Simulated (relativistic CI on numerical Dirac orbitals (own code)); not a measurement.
Computed by Dirac-Coulomb-Breit CI, KLI orbitals optimised for each configuration, model QED, unscaled Slater integrals (own radial code, finite nucleus).

The strongest absorption lines from the ground level of an ion, among the configurations computed and to levels below about 5330 eV (vacuum wavelength in nm, gf): 0.30939 (0.00034), 0.40684 (0.00019), 0.71236 (1.4), 0.74823 (0.12).

(1) Which ion is it?
A. Bk⁸¹⁺
B. Rf⁹⁰⁺
C. Bk⁸³⁺
D. Rg⁹⁷⁺

Answers

(1) C. Bk⁸³⁺ has 14 electrons and the ground level 3s2.3p2 3P_0; the strongest line goes to 3s2.3p.3d 3D°_1. The pattern of lines fixes the number of electrons, and along that sequence the line energies rise steadily with the charge (about as its square where n changes within one kind of shell, about linearly where n is kept but much faster in heavy ions where fine structure, which grows about as Z⁴, sets the gap, and irregularly where shells cross), which fixes Z. Configurations outside the model, such as inner-shell arrays, can give stronger lines. At this charge energies of transitions that change n are usually good to better than 1 %, and those within a shell (Δn = 0) to a few per cent.

LS names give the leading component of a level, which can be under half, so a name can repeat, a term be missing and a line seem to break the LS rules.

Cost: the calculation behind this took 0.77 s on one thread (processor not recorded).
